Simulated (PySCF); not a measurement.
## C₆ coefficients of unlike pairs at PBE

Calculated with PySCF 2.14 from the dipole response of each species, C₆(A,B) = (3/π) ∫ α_A(iu) α_B(iu) du, in atomic units, from isotropic polarisabilities. For ions this is the dispersion term alone; charge-induced terms of lower order in 1/R come first.

| species | configuration | basis | relativity | α (bohr³) | C₆ (like pair) |
| --- | --- | --- | --- | --- | --- |
| At | [Xe] 4f14 5d10 6s2 6p5 (2P) | aug-cc-pwCVTZ-DK3 (11s10p8d5f1g) | spin-free X2C | 41.36 | 516.5 |
| Pd | [Kr] 4d10 (1S) | aug-cc-pVTZ-PP with ECP28MDF (6s6p5d3f2g) | core potential | 26.98 | 175.8 |
| Ni³⁺ | [Ar] 3d7 (4F) | aug-cc-pVTZ (8s7p5d3f2g) | none | 1.745 | 4.151 |
| Sb | [Kr] 4d10 5s2 5p3 (4S) | aug-cc-pwCVDZ-PP with ECP28MDF (6s5p4d1f) | core potential | 46.44 | 514.0 |

Task: Estimate C₆ for Pd with At.

Result: The integral gives 298.7. The combination rule 2 C_A C_B / (C_A α_B/α_A + C_B α_A/α_B) gives 299.5 and the geometric mean 301.3.

No spin-orbit coupling is included.

The other pairs:

```tsv
pair	C₆
Sb, Pd	294.8
Sb, At	511.7
Ni³⁺, At	37.59
Ni³⁺, Pd	22.99
Sb, Ni³⁺	34.71
```
